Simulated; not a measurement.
Basis sets compared for AlEt2(iBu) (C₈H₁₉Al). Total charge 0; singlet. Geometry PBE-D4/def2-SVP. The program on 2 threads of AMD EPYC 7R13 on a shared host and a share (18 GiB) of an NVIDIA H100 80GB HBM3; times are rough, and most runs start from earlier orbitals.

```xyz
28

Al   -0.005   -0.510   -0.163
C    -1.853   -0.498   -0.892
C    -2.059   -1.033   -2.318
H    -2.192    0.565   -0.833
H    -2.522   -1.023   -0.171
H    -3.101   -0.905   -2.682
H    -1.398   -0.524   -3.051
H    -1.828   -2.117   -2.389
C     1.520   -0.801   -1.404
C     1.620   -2.228   -1.981
H     2.471   -0.529   -0.895
H     1.417   -0.074   -2.244
H     2.468   -2.343   -2.691
H     1.771   -2.990   -1.186
H     0.702   -2.519   -2.532
C     0.317   -0.248    1.789
C     0.335    1.231    2.245
C    -1.061    1.863    2.176
C     1.346    2.050    1.431
H     1.299   -0.717    2.028
H    -0.441   -0.810    2.380
H     0.660    1.272    3.311
H    -1.440    1.893    1.130
H    -1.056    2.907    2.554
H    -1.797    1.289    2.774
H     1.054    2.091    0.354
H     2.363    1.609    1.476
H     1.412    3.100    1.784
```

Binding counts from free atoms (Al doublet, C triplet, H doublet) in the same basis, without a counterpoise term.

| level | functions | energy (Eh) | HOMO (eV) | LUMO (eV) | binding per atom (eV) | wall time |
| --- | --- | --- | --- | --- | --- | --- |
| PBE-D4/def2-SVP | 225 | -557.8403 | -5.55 | -1.31 | 4.10 | 5.5 s |
| PBE0-D4/def2-SVP | 225 | -557.9363 | -6.82 | -0.53 | 4.06 | 6 s |

Question: Estimate the rows for PBE-D4/def2-TZVP (with forces), PBE0-D4/def2-TZVP.

Answer: 
| level | functions | energy (Eh) | HOMO (eV) | LUMO (eV) | binding per atom (eV) | wall time |
| --- | --- | --- | --- | --- | --- | --- |
| PBE-D4/def2-TZVP (with forces) | 399 | -558.2676 | -5.62 | -1.40 | 4.06 | 3.9 s |
| PBE0-D4/def2-TZVP | 399 | -558.3516 | -6.84 | -0.61 | 4.02 | 8.5 s |
